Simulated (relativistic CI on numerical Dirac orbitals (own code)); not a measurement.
## Sensitivity of the levels of Db¹⁷⁺ to α and to the nuclear radius

Computed by Dirac-Coulomb-Breit CI, orbitals from a KLI potential per configuration, derivatives by finite differences, unscaled Slater integrals, QED left out (own radial code, finite nucleus).

Configuration list (outside the closed core [Xe] 4f14 5d10): 5f⁸6s², 5f¹⁰, 5f⁹6s. The list is cut by size and lacks configurations that can hold low levels.

With x = (α/α₀)² − 1 an excitation energy changes as ω = ω₀ + qx; K = 2q/ω₀ is the relative enhancement. Terms are leading LS components, so labels can repeat. The field-shift factor is F = δν/δ⟨r²⟩ for the transition from the lowest level.

Lowest level 5f⁸6s² ⁷F6.

```tsv
Level	ω₀ (cm⁻¹)	q (cm⁻¹)	F (GHz/fm²)
5f⁸6s² ⁵D4	7861.2	-4485	-1.93
5f⁸6s² ⁷F5	16447.2	19880	14.2
5f⁸6s² ⁷F2	19111.7	2996	3.91
5f⁸6s² ⁷F3	22096.9	19480	14.5
5f⁸6s² ⁷F0	27063.1	16330	12.8
5f⁸6s² ⁷F1	27939.5	23340	17.4
5f⁸6s² ⁷F6	30076.6	2472	4.98
5f⁸6s² ⁷F4	38088.7	13130	12.5
5f⁸6s² ⁵L10	42315.5	11110	12.1
5f⁸6s² ⁵H7	43536.6	9146	11
5f⁸6s² ⁵D4	44706.0	28370	22.6
5f⁸6s² ⁵H5	46912.9	14300	14.3
5f⁸6s² ³K8	48542.9	11590	13.1
5f⁸6s² ⁷F2	49799.5	24600	20.7
5f⁸6s² ⁵G3	49882.3	15020	15.1
5f⁸6s² ⁵L9	50517.4	14880	15.4
5f⁸6s² ⁵H6	52771.4	16530	16.5
5f⁸6s² ⁵G5	54547.9	10020	12.5
5f⁸6s² ⁵G2	54562.4	17200	17
5f⁸6s² ³H6	58460.6	23110	21.1
5f⁸6s² ⁵I7	58963.2	13420	15.4
5f⁸6s² ¹S0	60481.6	24200	21.1
5f⁸6s² ⁵F4	61417.8	19040	18.6
```

At this charge energies of transitions that change n are usually good to better than 1 %, and those within a shell (Δn = 0) to a few per cent. Terms inside the open d or f shell come out 10 to 20 % too wide with unscaled integrals.

(1) Which transition from the lowest level has the largest |K|?

## Answers

(1) 5f⁸6s² ⁷F5 at 16447.2 cm⁻¹, K = 2.42.
